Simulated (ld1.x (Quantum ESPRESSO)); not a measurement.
## Scattering properties, TM potential for titanium (Ti)

titanium (Ti), norm-conserving Troullier–Martins (Kleinman–Bylander form), made with ld1.x (Quantum ESPRESSO) 7.5 (PW91, fully relativistic). Core [Ne], reference 3s2 3p6 3d2 4s1.5 4p0 (charge +0.5). Waves: 3s (bound): rc 0.95 bohr; 3p (bound): rc 1.60 bohr; 3d (bound): rc 2.60 bohr. Local part: all-electron potential smoothed inside 0.75 bohr (lloc = -2). Core correction: none.

Open shells are filled in proportion to 2j + 1 (rel_dist='average').

Occupied shells without a wave of their own: 4s. They enter only through the test configuration that unscreens the potential.

The phase is arctan(r·u′/u) with u = r·R(r), unwrapped; energies in Ry, scanned from -7 to 5 Ry. A pole is an energy at which the radial function vanishes at the test radius. The pseudo phase is shifted by a multiple of π to meet the all-electron one at the reference energy, and phase errors are pseudo minus all-electron; the curves can meet again beyond the range given. Levels narrower than the energy grid can be missing from the lists of poles.

Problem. For each channel, where are the poles, and over which energies does the pseudopotential scatter like the atom?

Solution.

| channel | radius (bohr) | reference energy (Ry) | poles, all-electron | poles, pseudo | unbroken range about the reference energy with phases within 0.05 rad | phase error 1 Ry above the reference energy (rad) |
| --- | --- | --- | --- | --- | --- | --- |
| s | 2.87 | -4.86 | -4.84, 1.33 | -4.84, 1.24 | below -0.6 | -0.000 |
| p1/2 | 2.87 | -3.15 | -3.12, 2.13 | -3.12, 2.09 | below 4.3 | -0.000 |
| p3/2 | 2.87 | -3.10 | -3.07, 2.17 | -3.07, 2.12 | below 4.3 | -0.000 |
| d3/2 | 2.87 | -0.57 | -0.38, 3.48 | -0.38, 4.24 | below 0.6 | +0.032 |
| d5/2 | 2.87 | -0.57 | -0.38, 3.48 | -0.37, 4.24 | below 0.6 | +0.032 |

Phases in the d5/2 channel:

```json
{"E (Ry)": "-7.00", "all-electron": "1.437", "pseudo": "1.437"}
{"E (Ry)": "-6.48", "all-electron": "1.431", "pseudo": "1.431"}
{"E (Ry)": "-5.96", "all-electron": "1.425", "pseudo": "1.425"}
{"E (Ry)": "-5.44", "all-electron": "1.418", "pseudo": "1.418"}
{"E (Ry)": "-4.92", "all-electron": "1.410", "pseudo": "1.410"}
{"E (Ry)": "-4.40", "all-electron": "1.400", "pseudo": "1.400"}
{"E (Ry)": "-3.88", "all-electron": "1.388", "pseudo": "1.388"}
{"E (Ry)": "-3.36", "all-electron": "1.373", "pseudo": "1.374"}
{"E (Ry)": "-2.84", "all-electron": "1.354", "pseudo": "1.355"}
{"E (Ry)": "-2.32", "all-electron": "1.327", "pseudo": "1.328"}
{"E (Ry)": "-1.80", "all-electron": "1.285", "pseudo": "1.286"}
{"E (Ry)": "-1.28", "all-electron": "1.199", "pseudo": "1.201"}
{"E (Ry)": "-0.76", "all-electron": "0.654", "pseudo": "0.661"}
{"E (Ry)": "-0.24", "all-electron": "-1.690", "pseudo": "-1.685"}
{"E (Ry)": "0.28", "all-electron": "-1.922", "pseudo": "-1.901"}
{"E (Ry)": "0.80", "all-electron": "-2.252", "pseudo": "-2.157"}
{"E (Ry)": "1.32", "all-electron": "-3.349", "pseudo": "-2.897"}
{"E (Ry)": "1.84", "all-electron": "-4.268", "pseudo": "-4.022"}
{"E (Ry)": "2.36", "all-electron": "-4.523", "pseudo": "-4.407"}
{"E (Ry)": "2.88", "all-electron": "-4.634", "pseudo": "-4.554"}
{"E (Ry)": "3.40", "all-electron": "-4.703", "pseudo": "-4.633"}
{"E (Ry)": "3.92", "all-electron": "-4.758", "pseudo": "-4.686"}
{"E (Ry)": "4.44", "all-electron": "-4.812", "pseudo": "-4.727"}
{"E (Ry)": "4.96", "all-electron": "-4.880", "pseudo": "-4.765"}
```

The run behind this took 3.9 s (wall time) on one thread (processor not recorded).
